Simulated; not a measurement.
Reaction (formal hydrolysis of a C–B bond): `BC[SiH](O)F` + H₂O → `OC[SiH](O)F` + BH₃

Calculated with an electronic-structure code (gas phase, PBE0-D4/def2-TZVP geometries, no zero-point term in ΔE). CCSD(T)/CBS adds triple-zeta CCSD(T) − MP2 to the extrapolated MP2 energy (def2 sets, frozen cores). This one scheme is used for every species. Functionals use def2-TZVPP. B3LYP here is the variant with VWN-RPA as its local correlation; programs differ in this. HSE06 is defined as in plane-wave codes. Each species was taken in one conformer, which may not be the lowest.

`BC[SiH](O)F`:

Z-matrix (Å, degrees):
```
C
Si 1 1.871
B 1 1.536 2 109.3
H 1 1.096 2 103.1 3 121.8
H 1 1.095 2 104.8 3 -123.3
F 2 1.598 1 106.4 3 168.8
O 2 1.631 1 113.0 3 47.9
H 2 1.474 1 113.6 3 -73.1
H 3 1.198 1 120.6 2 -92.4
H 3 1.197 1 120.9 2 84.4
H 7 0.958 2 119.6 1 43.4
```

H₂O:

Z-matrix (Å, degrees):
```
O
H 1 0.960
H 1 0.960 2 105.1
```

`OC[SiH](O)F`:

Cartesian coordinates in Å:
```
O -0.980 -1.379 -0.068
C 0.349 -0.943 0.244
Si 0.397 0.924 0.083
O -0.149 1.360 -1.390
F -0.596 1.463 1.221
H -1.560 -1.098 0.645
H 1.007 -1.409 -0.494
H 0.675 -1.306 1.227
H 1.707 1.577 0.285
H -0.850 0.813 -1.753
```

BH₃:

```xyz
4

B     0.000    0.000    0.000
H     0.585   -0.899    0.523
H     0.494    0.578   -0.920
H    -1.079    0.322    0.397
```

| level | ΔE (kJ/mol) |
| --- | --- |
| r2SCAN-D4 | 143.5 |
| HSE06-D4 | 143.8 |
| ωB97X-V | 132.0 |
| ωB97M-V | 138.9 |
| B3LYP | 131.1 |
| BHLYP | 131.2 |
| LC-ωPBE | 139.9 |
| MP2/def2-SVP | 133.0 |

Problem. What does CCSD(T)/CBS give? (An estimate is asked.)

Solution. The calculation gave: +144.0 kJ/mol. The listed levels differ from it by -0.5, -0.2, -12.0, -5.1, -12.9, -12.8, -4.1, -11.0 kJ/mol.

Largest T1 diagnostic among the species: 0.012.

In def2-TZVPP, CCSD(T) changes the Hartree–Fock value by +18.0 kJ/mol (the triples alone add +1.8 kJ/mol) and MP2 changes it by +26.2 kJ/mol. At CCSD(T), def2-SVP lies −19.3 kJ/mol from the extrapolated value and def2-TZVPP −5.0 kJ/mol.

CCSD(T)/CBS has its own doubt, a few kJ/mol and more with outer-core shells, so smaller differences from it don't rank the levels.

Wall-clock times of runs on species here (3 to 11 atoms): HSE06-D4/def2-TZVPP single point, 0.45 s on 2 threads; CCSD(T)/def2-SVP single point (4 runs), 0.15 to 4.7 s each on 2 to 4 threads; B97M-V/def2-TZVPP single point (4 runs), 0.55 to 9.5 s each on 2 to 4 threads; wB97X-V/def2-TZVPP single point (4 runs), 0.5 to 7.5 s each on 2 to 4 threads; PBE0-D4/def2-TZVP relaxation (4 runs), 0.8 to 54 s each on 2 to 4 threads; CCSD(T)/def2-TZVPP single point (4 runs), 0.3 s to 2.6 min each on 2 to 4 threads. The processor was Arm Neoverse V1 (where recorded). Some hosts were shared with other jobs. The program was a development build.
